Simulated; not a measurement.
All-electron atom: Cm in [Rn] 5f7 6d1.5 7s1.5 (fractional occupations, a model configuration). All-electron calculation, Dirac Kohn-Sham, PBE, spin-unpolarised, spherical densities, finite nucleus; open shells are shared between the two j in proportion to 2j + 1; Fermi nuclear charge, rms radius 5.8153 fm. Program: a radial shooting solver on a logarithmic mesh with Libxc functionals.

Spin-orbit splittings of the eigenvalues, e(l+1/2) - e(l-1/2), with zeta = 2 splitting/(2l+1) and mean radii in bohr:

shell,occ.,splitting (eV),zeta (eV),<r> j=l-1/2,<r> j=l+1/2
2p,6,4739,3159,0.04254,0.05333
3p,6,1104,736.1,0.1292,0.1486
3d,10,218.5,87.39,0.1278,0.1334
4p,6,294.0,196.0,0.2961,0.3337
4d,10,53.29,21.31,0.3287,0.3397
4f,14,14.39,4.111,0.3250,0.3303
5p,6,73.20,48.80,0.6352,0.7147
5d,10,10.95,4.378,0.7894,0.8169
5f,7,1.393,0.3981,1.216,1.259
6p,6,11.82,7.879,1.503,1.761
6d,1.5,0.5467,0.2187,3.108,3.422

The calculation behind this took 0.28 s (wall time) on one thread (processor not recorded).
